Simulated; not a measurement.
Lv, 116 electrons, occupied as [Rn] 5f14 6d10 7s2 7p4 (a chosen configuration; the ground configuration is not known). Method: Dirac Kohn-Sham, relativistic LDA (MacDonald-Vosko exchange, VWN5 correlation), spin-unpolarised, spherical densities, finite nucleus; open shells are shared between the two j in proportion to 2j + 1; Fermi nuclear charge, rms radius 6.12 fm; computed with a radial shooting solver on a logarithmic mesh with Libxc functionals.

Normalised radial functions P(r) = r R(r) (large component), r in bohr:

```
   r/bohr * 6p3/2, o 7p3/2 (the largest magnitude, 1.16, reaches the edge; | marks zero, & curves that meet)
 0.001571                             &
 0.002163                             &
 0.003003                             o*
 0.004135                             o*
 0.005695                             o *
 0.007905                             |o*
  0.01089                             |o  *
  0.01499                             |o   *
  0.02065                             | o   *
  0.02866                             | o  *
  0.03947                             |o *
  0.05436                          * o|
  0.07546                     *     o |
   0.1039                       *   o |
   0.1431                             |o  *
   0.1971                             |  o       *
   0.2736                             |o*
   0.3767                *        o   |
   0.5188                   *       o |
   0.7202                             |   o        *
   0.9918                             |     o                    *
    1.366                            o|                   *
    1.881                   o         |       *
    2.611               o             | *
    3.596                 o           *
    4.952                      o      *
    6.874                          o  *
    9.467                            o*
```

6p3/2: eigenvalue -81.474 eV, 4 radial nodes at r = 0.0466, 0.129, 0.285, 0.604 bohr, <r> = 1.11 bohr, 90 % of the charge inside 1.57 bohr. 7p3/2: eigenvalue -4.271 eV, 5 radial nodes at r = 0.0465, 0.129, 0.283, 0.587, 1.33 bohr, <r> = 3.34 bohr, 90 % of the charge inside 5.03 bohr.

Timing: the run behind this needed 0.22 s on one thread (processor not recorded).
